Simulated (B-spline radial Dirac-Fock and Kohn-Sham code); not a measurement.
Level of theory: relaxed Dirac-Fock hole states (ΔSCF) with Breit and QED corrections and a finite nucleus; a radial B-spline solver. Free neutral atoms.

Question: Order these X-ray lines by photon energy, lowest first.
A. Cf Lβ3
B. Cm Lγ5
C. Cf Lβ15
D. Cf Lγ1
E. Md Lγ3
F. No Lγ2

Answer: C (18909.6 eV), A (20893.5 eV), B (21960.5 eV), D (24111.9 eV), E (26968.6 eV), F (27335.9 eV).

Values without a named source are computed, but for edge energies of neutral atoms, which are taken from tables.
